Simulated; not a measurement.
Reaction (formal exchange of groups at a Ge–Si bond): `O[SiH2][SiH2][GeH3]` + `C#C[SiH](F)Cl` → `F[SiH](Cl)C#[C][GeH3]` + `O[SiH2][SiH3]`

Calculated with an electronic-structure code (gas phase, PBE0-D4/def2-TZVP geometries, no zero-point term in ΔE). CBS: MP2 limit from def2 TZ/QZ plus the TZ coupled-cluster correction, frozen cores. Functionals use def2-TZVPP. For Ge outer-core shells are correlated without core-valence functions, which leaves a few kJ/mol of doubt a bond. Scalar relativity is left out up to krypton. Each species was taken in one conformer, which may not be the lowest.

`O[SiH2][SiH2][GeH3]`:

```xyz
12

O     1.015    1.630    1.180
Si    0.131    0.337    1.711
Si   -1.132   -0.365   -0.124
Ge    0.277   -0.592   -2.028
H     1.594    2.064    1.808
H    -0.725    0.711    2.874
H     1.019   -0.772    2.168
H    -2.221    0.607   -0.419
H    -1.756   -1.680    0.197
H     1.458   -1.522   -1.701
H     0.834    0.776   -2.448
H    -0.494   -1.194   -3.217
```

`C#C[SiH](F)Cl`:

Cartesian coordinates in Å:
```
C 1.237 -1.128 -1.080
C 0.516 -0.436 -0.407
Si -0.549 0.643 0.578
F -0.335 0.311 2.113
Cl -2.494 0.289 0.111
H 1.872 -1.745 -1.675
H -0.247 2.066 0.360
```

`F[SiH](Cl)C#[C][GeH3]`:

```xyz
10

F    -1.051   -2.935    1.135
Si   -1.713   -1.566    0.684
Cl   -2.921   -1.938   -0.908
C    -0.412   -0.411    0.200
C     0.443    0.393   -0.110
Ge    1.793    1.644   -0.607
H    -2.526   -1.054    1.798
H     1.396    2.261   -1.951
H     1.871    2.718    0.483
H     3.120    0.888   -0.723
```

`O[SiH2][SiH3]`:

Cartesian coordinates in Å:
```
O -0.205 -1.787 1.028
Si 0.564 -0.851 -0.099
Si -0.479 1.231 -0.395
H -0.289 -1.435 1.915
H 1.990 -0.616 0.274
H 0.529 -1.637 -1.357
H 0.286 2.048 -1.378
H -0.520 1.972 0.897
H -1.875 1.075 -0.885
```

```csv
level,ΔE (kJ/mol),difference from CCSD(T)/CBS
r2SCAN-D4,9.7,2.7
PBE0-D4,14.0,7.0
ωB97X-V,6.1,-0.9
B2PLYP,1.7,-5.3
PBE,12.7,5.7
r2SCAN,9.1,2.1
HF/def2-TZVPP,-7.2,-14.2
SCS-MP2/def2-TZVPP,-5.3,-12.3
CCSD/def2-TZVPP,1.8,-5.2
CCSD(T)/def2-TZVPP,2.0,-5.0
HF/def2-QZVPP,-7.7,-14.7
MP2/def2-QZVPP,1.1,-5.9
SCS-MP2/def2-QZVPP,-3.0,-10.0
HF/CBS(def2),-7.8,-14.8
MP2/CBS(def2),3.5,-3.5
CCSD/CBS(def2),6.8,-0.2
CCSD(T)/CBS,7.0,0
```

Largest T1 diagnostic among the species: 0.012.

In def2-TZVPP, CCSD(T) changes the Hartree–Fock value by +9.2 kJ/mol (the triples alone add +0.2 kJ/mol) and MP2 changes it by +5.6 kJ/mol. The D4 term adds +4.3 kJ/mol with B3LYP and +2.4 kJ/mol with PBE0; it sums over pairs of atoms, weighted by their polarisabilities, and B3LYP, whose exchange is more repulsive, gets the larger term.

B3LYP here is the variant with VWN-RPA as its local correlation; programs differ in this.

CCSD(T)/CBS has its own doubt, a few kJ/mol and more with outer-core shells, so smaller differences from it don't rank the levels.

Wall times of runs on species here (7 to 12 atoms): PBE0-D4/def2-TZVPP single point (4 runs), 2.1 to 10 s each on 2 to 4 threads; r2SCAN-D4/def2-TZVPP single point (4 runs), 2.9 to 12 s each on 2 to 4 threads; wB97X-V/def2-TZVPP single point (4 runs), 5.5 to 20 s each on 2 to 4 threads; PBE0-D4/def2-TZVP relaxation (4 runs), 15 to 70 s each on 2 to 4 threads, plus one NVIDIA H100 GPU for one of the runs; CCSD(T)/def2-TZVPP single point (4 runs), 2.4 s to 3.3 min each on 2 to 4 threads, plus one NVIDIA H100 GPU for 2 of the runs; PBE0-D4/def2-TZVP vibrational analysis (3 runs), 80 s to 1.7 min each on 2 threads, plus one NVIDIA H100 GPU for one of the runs. They ran on AMD EPYC 7R13 or Arm Neoverse V2 (where recorded). Some hosts and some GPUs were shared with other jobs. The program was a development build.
